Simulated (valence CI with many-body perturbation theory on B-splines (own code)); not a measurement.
E1 line list for Md⁹⁴⁺

Level of theory: valence CI with perturbative core correlation (CI+MBPT): five valence electrons over a frozen Dirac-Fock core [He], a basis of 9 s, 9 p, 8 d, 6 f, 3 g, 1 h functions for each j, with the one-electron correlation potential Σ1 (screened to all orders), the two-electron term Σ2, the three-electron term Σ3, Breit, model QED; selected single and double excitations, second order for the rest (own B-spline code, finite nucleus).

The last digits are not significant, and no measured levels were compared; by estimate large intervals hold to a few tenths of a per cent, small ones and those within an open d or f shell to about a per cent. Among the levels kept, up to 1500 cm⁻¹ of a level comes from second order outside the variational space, and about a tenth of that is noise between levels of different J, which matters for small intervals.

Lines 201 to 250 of 262 in falling wavelength, among levels below 205400 × 10³ cm⁻¹, chosen from the strongest by gf and those to the six lowest levels. Wavelengths and rates use the calculated energies. Electric multipoles are in the length gauge, E1 and E2 with the static RPA response of the core. Weak lines are less certain than strong ones. Lines between different terms over intervals too small for the method are left out, as are lines whose strength nearly cancels. The highest levels of a list are the least certain.

Levels are named by their leading jj configuration (3d3/2^4 stands for four electrons in 3d with j = 3/2), which in mixed levels can hold well under half, so a name can repeat and another be missing. Letters in brackets count levels of one name in rising energy.

| λ vac (Å) | Upper | Lower | A (s⁻¹) | S (a.u.) |
| --- | --- | --- | --- | --- |
| 0.6776 | (2s^2 2p1/2 2p3/2 3d3/2) J=1/2 [b] | (2s^2 2p1/2 2p3/2^2) J=3/2 | 3.98e+14 | 1.22e-04 |
| 0.6772 | (2s^2 2p1/2^2 4d5/2) J=5/2 | (2s^2 2p1/2 2p3/2^2) J=5/2 | 3.85e+12 | 3.54e-06 |
| 0.6766 | (2s 2p1/2^2 2p3/2 3d3/2) J=3/2 [b] | (2s 2p1/2^2 2p3/2^2) J=5/2 | 1.29e+14 | 7.90e-05 |
| 0.6765 | (2s^2 2p1/2^2 4d5/2) J=5/2 | (2s^2 2p1/2 2p3/2^2) J=3/2 | 8.96e+12 | 8.21e-06 |
| 0.6764 | (2s 2p1/2^2 2p3/2 3d3/2) J=5/2 [b] | (2s 2p1/2^2 2p3/2^2) J=5/2 | 1.71e+14 | 1.57e-04 |
| 0.6696 | (2s 2p1/2^2 2p3/2 3p3/2) J=3/2 [a] | (2s^2 2p1/2 2p3/2^2) J=1/2 | 2.69e+12 | 1.59e-06 |
| 0.6682 | (2s 2p1/2^2 2p3/2 3p3/2) J=1/2 [a] | (2s^2 2p1/2 2p3/2^2) J=1/2 | 6.42e+12 | 1.89e-06 |
| 0.6681 | (2s^2 2p1/2 2p3/2 3d5/2) J=3/2 [a] | (2s^2 2p1/2 2p3/2^2) J=1/2 | 1.19e+14 | 6.99e-05 |
| 0.6670 | (2s 2p1/2^2 2p3/2 3p3/2) J=7/2 | (2s^2 2p1/2 2p3/2^2) J=5/2 | 3.14e+12 | 3.68e-06 |
| 0.6665 | (2s^2 2p1/2 2p3/2 3d5/2) J=3/2 [b] | (2s^2 2p1/2 2p3/2^2) J=1/2 | 5.26e+15 | 3.07e-03 |
| 0.6664 | (2s^2 2p1/2 2p3/2 3d5/2) J=1/2 | (2s^2 2p1/2 2p3/2^2) J=1/2 | 5.30e+15 | 1.55e-03 |
| 0.6662 | (2s 2p1/2^2 2p3/2 3p3/2) J=3/2 [a] | (2s^2 2p1/2 2p3/2^2) J=5/2 | 2.93e+13 | 1.71e-05 |
| 0.6660 | (2s^2 2p1/2^2 3d5/2) J=5/2 | (2s^2 2p1/2^2 2p3/2) J=3/2 | 5.38e+15 | 4.70e-03 |
| 0.6656 | (2s 2p1/2^2 2p3/2 3p3/2) J=3/2 [a] | (2s^2 2p1/2 2p3/2^2) J=3/2 | 1.63e+14 | 9.49e-05 |
| 0.6654 | (2s^2 2p1/2 2p3/2 3d5/2) J=7/2 [a] | (2s^2 2p1/2 2p3/2^2) J=5/2 | 1.35e+14 | 1.57e-04 |
| 0.6653 | (2s 2p1/2^2 2p3/2 3p3/2) J=5/2 [a] | (2s^2 2p1/2 2p3/2^2) J=5/2 | 1.48e+14 | 1.29e-04 |
| 0.6647 | (2s^2 2p1/2 2p3/2 3d5/2) J=3/2 [a] | (2s^2 2p1/2 2p3/2^2) J=5/2 | 2.52e+14 | 1.46e-04 |
| 0.6647 | (2s^2 2p1/2 2p3/2 3d5/2) J=5/2 [a] | (2s^2 2p1/2 2p3/2^2) J=5/2 | 2.38e+15 | 2.07e-03 |
| 0.6646 | (2s 2p1/2^2 2p3/2 3p3/2) J=5/2 [a] | (2s^2 2p1/2 2p3/2^2) J=3/2 | 6.53e+14 | 5.68e-04 |
| 0.6641 | (2s^2 2p1/2 2p3/2 3d5/2) J=3/2 [a] | (2s^2 2p1/2 2p3/2^2) J=3/2 | 3.37e+15 | 1.95e-03 |
| 0.6641 | (2s^2 2p1/2 2p3/2 3d5/2) J=5/2 [a] | (2s^2 2p1/2 2p3/2^2) J=3/2 | 2.02e+15 | 1.75e-03 |
| 0.6640 | (2s^2 2p1/2 2p3/2 3d5/2) J=5/2 [b] | (2s^2 2p1/2 2p3/2^2) J=5/2 | 1.66e+15 | 1.44e-03 |
| 0.6638 | (2s^2 2p1/2 2p3/2 3d5/2) J=7/2 [b] | (2s^2 2p1/2 2p3/2^2) J=5/2 | 8.59e+15 | 9.92e-03 |
| 0.6636 | (2s 2p1/2^2 2p3/2 3p3/2) J=3/2 [b] | (2s^2 2p1/2 2p3/2^2) J=1/2 | 1.83e+13 | 1.06e-05 |
| 0.6633 | (2s^2 2p1/2 2p3/2 3d5/2) J=5/2 [b] | (2s^2 2p1/2 2p3/2^2) J=3/2 | 5.69e+15 | 4.92e-03 |
| 0.6633 | (2s 2p1/2^2 2p3/2 3p3/2) J=1/2 [b] | (2s^2 2p1/2 2p3/2^2) J=1/2 | 1.79e+14 | 5.15e-05 |
| 0.6632 | (2s^2 2p1/2 2p3/2 3d5/2) J=3/2 [b] | (2s^2 2p1/2 2p3/2^2) J=5/2 | 5.75e+14 | 3.31e-04 |
| 0.6625 | (2s^2 2p1/2 2p3/2 3d5/2) J=3/2 [b] | (2s^2 2p1/2 2p3/2^2) J=3/2 | 8.57e+11 | 4.92e-07 |
| 0.6624 | (2s^2 2p1/2 2p3/2 3d5/2) J=1/2 | (2s^2 2p1/2 2p3/2^2) J=3/2 | 5.01e+14 | 1.44e-04 |
| 0.6613 | (2s 2p1/2^2 2p3/2 3p3/2) J=5/2 [b] | (2s^2 2p1/2 2p3/2^2) J=5/2 | 3.99e+13 | 3.42e-05 |
| 0.6607 | (2s 2p1/2^2 2p3/2 3p3/2) J=5/2 [b] | (2s^2 2p1/2 2p3/2^2) J=3/2 | 1.31e+14 | 1.11e-04 |
| 0.6603 | (2s 2p1/2^2 2p3/2 3p3/2) J=3/2 [b] | (2s^2 2p1/2 2p3/2^2) J=5/2 | 1.14e+13 | 6.49e-06 |
| 0.6597 | (2s 2p1/2^2 2p3/2 3p3/2) J=3/2 [b] | (2s^2 2p1/2 2p3/2^2) J=3/2 | 2.93e+13 | 1.66e-05 |
| 0.6594 | (2s 2p1/2^2 2p3/2 3p3/2) J=1/2 [b] | (2s^2 2p1/2 2p3/2^2) J=3/2 | 1.76e+13 | 4.97e-06 |
| 0.5539 | (2s^2 2p1/2 2p3/2 3s) J=3/2 [a] | (2s^2 2p1/2^2 2p3/2) J=3/2 | 9.28e+13 | 3.11e-05 |
| 0.5536 | (2s^2 2p1/2 2p3/2 3s) J=5/2 | (2s^2 2p1/2^2 2p3/2) J=3/2 | 1.93e+14 | 9.69e-05 |
| 0.5535 | (2s^2 2p1/2 2p3/2 3s) J=1/2 | (2s^2 2p1/2^2 2p3/2) J=3/2 | 1.88e+14 | 3.14e-05 |
| 0.5532 | (2s^2 2p1/2 2p3/2 3s) J=3/2 [b] | (2s^2 2p1/2^2 2p3/2) J=3/2 | 1.14e+14 | 3.81e-05 |
| 0.5369 | (2s 2p1/2^2 2p3/2 3p1/2) J=5/2 | (2s^2 2p1/2^2 2p3/2) J=3/2 | 2.15e+15 | 9.85e-04 |
| 0.5368 | (2s 2p1/2^2 2p3/2 3p1/2) J=3/2 [a] | (2s^2 2p1/2^2 2p3/2) J=3/2 | 8.41e+14 | 2.57e-04 |
| 0.5337 | (2s 2p1/2^2 2p3/2 3p1/2) J=1/2 | (2s^2 2p1/2^2 2p3/2) J=3/2 | 2.21e+15 | 3.31e-04 |
| 0.5337 | (2s 2p1/2^2 2p3/2 3p1/2) J=3/2 [b] | (2s^2 2p1/2^2 2p3/2) J=3/2 | 1.33e+15 | 4.00e-04 |
| 0.5257 | (2s^2 2p1/2^2 4s) J=1/2 | (2s^2 2p1/2^2 2p3/2) J=3/2 | 3.75e+14 | 5.37e-05 |
| 0.5064 | (2s^2 2p1/2^2 4d3/2) J=3/2 | (2s^2 2p1/2^2 2p3/2) J=3/2 | 2.98e+14 | 7.64e-05 |
| 0.5044 | (2s^2 2p1/2 2p3/2 3d3/2) J=5/2 [a] | (2s^2 2p1/2^2 2p3/2) J=3/2 | 8.13e+13 | 3.09e-05 |
| 0.5044 | (2s^2 2p1/2 2p3/2 3d3/2) J=3/2 [a] | (2s^2 2p1/2^2 2p3/2) J=3/2 | 1.24e+15 | 3.14e-04 |
| 0.5041 | (2s^2 2p1/2 2p3/2 3d3/2) J=1/2 [a] | (2s^2 2p1/2^2 2p3/2) J=3/2 | 4.18e+14 | 5.29e-05 |
| 0.5038 | (2s^2 2p1/2 2p3/2 3d3/2) J=5/2 [b] | (2s^2 2p1/2^2 2p3/2) J=3/2 | 5.24e+15 | 1.98e-03 |
| 0.5036 | (2s^2 2p1/2 2p3/2 3d3/2) J=3/2 [b] | (2s^2 2p1/2^2 2p3/2) J=3/2 | 6.44e+15 | 1.62e-03 |
| 0.5032 | (2s^2 2p1/2 2p3/2 3d3/2) J=1/2 [b] | (2s^2 2p1/2^2 2p3/2) J=3/2 | 7.29e+15 | 9.17e-04 |

The run behind this took 2.9 min of wall time on one thread of Arm Neoverse V1. The host was shared with other jobs, which can slow a run.
